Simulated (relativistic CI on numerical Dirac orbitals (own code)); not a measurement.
A reference radial Dirac CI calculation of Ts gave the lowest total energy -53330.34289 Ha in 12 SCF steps, from this input:

```
atom Ts  Z=117  charge=0  electrons=117
nucleus A=294  rms_radius_fm=6.1289
hamiltonian dirac-coulomb  breit=on  qed=on  c_scale=1
orbitals kli  potential=per-configuration
slater_scale 1
correlation none
mixing on
grid step=0.0125 r_max=323.6
scf mixing=0.4 start=green max_iterations=150 tolerance=2e-08 node_fill=0.05
configurations
  [Rn] 5f14 6d10 7s2 7p5
end
```

One setting was then changed, and the output read:

```
SCF 1: [Rn] 5f14 6d10 7s2 7p5
 iter      energy (Ha)   residual   last orbital (Ha)
    1    -53455.404183   3.11e+00     -0.35699
    2    -53484.953517   1.54e+00     -0.22927
    3    -53490.911539   6.34e-01     -0.25566
    4    -53492.152262   7.30e-02     -0.28056
    5    -53492.181607   8.82e-03     -0.27162
    6    -53492.186831   7.43e-03     -0.27541
    7    -53492.185173   2.57e-03     -0.27340
    8    -53492.185885   4.61e-04     -0.27387
    9    -53492.185796   8.80e-05     -0.27376
   10    -53492.185808   8.90e-07     -0.27379
   11    -53492.185808   1.48e-07     -0.27379
   12    -53492.185808   9.03e-09     -0.27379
orbital energies (Ha): 6s -7.5115  6p1/2 -5.8340  6p3/2 -3.3451  6d3/2 -1.3352  6d5/2 -1.1098  7s -0.9731  7p1/2 -0.5547  7p3/2 -0.2738
configuration averages (Ha): Dirac-Coulomb, Breit, QED
  7p5                         -53492.185808   95.477913   66.471556
levels: no., configuration, term, J, E (cm-1), weight
   1 7p5                    2P*  3/2              0.0  1.00
   2 7p5                    2P*  1/2          70531.4  1.00
lowest total energy -53330.343461 Ha
end: converged
```

(1) Which setting was changed?
A. speed of light
B. Slater scale
C. charge
D. start potential

Results:

(1) B. The Slater scale 0.5.
